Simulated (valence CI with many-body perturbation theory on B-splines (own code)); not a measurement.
**Cm XCII: fill in the table**

Calculated by relativistic CI+MBPT: three valence electrons over a frozen Dirac-Fock core [He], a basis of 11 s, 11 p, 9 d, 7 f, 5 g, 2 h, 1 i functions for each j, with the one-electron correlation potential Σ1 (screened to all orders), the two-electron term Σ2, the three-electron term Σ3, Breit, model QED; selected single and double excitations, second order for the rest (own B-spline code, finite nucleus).

The last digits are not significant, and no measured levels were compared; by estimate large intervals hold to a few tenths of a per cent, small ones and those within an open d or f shell to about a per cent.

```csv
Level,E (Ry)
(2s^2 2p1/2) J=1/2,0.00
(2s 2p1/2^2) J=1/2,?
(2s^2 2p3/2) J=3/2,371.06
(2s 2p1/2 2p3/2) J=3/2 [a],?
(2s 2p1/2 2p3/2) J=5/2,397.00
(2s 2p1/2 2p3/2) J=3/2 [b],?
(2s 2p1/2 2p3/2) J=1/2,?
(2p1/2^2 2p3/2) J=3/2,438.13
(2s 2p3/2^2) J=5/2,766.37
(2s 2p3/2^2) J=1/2,778.12
(2s 2p3/2^2) J=3/2,778.17
(2p1/2 2p3/2^2) J=3/2,803.61
(2p1/2 2p3/2^2) J=5/2,805.01
(2p1/2 2p3/2^2) J=1/2,811.54
(2p3/2^3) J=3/2,1179.61
(2s^2 3s) J=1/2,1480.45
(2s^2 3p1/2) J=1/2,1490.57
(2s 2p1/2 3s) J=1/2 [a],?
(2s 2p1/2 3s) J=3/2,1504.47
(2s 2p1/2 3s) J=1/2 [b],?
```

Levels are named by their leading jj configuration (3d3/2^4 stands for four electrons in 3d with j = 3/2), which in mixed levels can hold well under half, so a name can repeat and another be missing. Letters in brackets count levels of one name in rising energy.

Task: The levels stand in rising order. What does the calculation give for the missing energies?

Result: (2s 2p1/2^2) J=1/2 32.25; (2s 2p1/2 2p3/2) J=3/2 [a] 393.88; (2s 2p1/2 2p3/2) J=3/2 [b] 405.32; (2s 2p1/2 2p3/2) J=1/2 405.42; (2s 2p1/2 3s) J=1/2 [a] 1501.99; (2s 2p1/2 3s) J=1/2 [b] 1508.30.

The calculation behind this took 2.6 min on one thread of Arm Neoverse V1. The host was shared with other jobs.
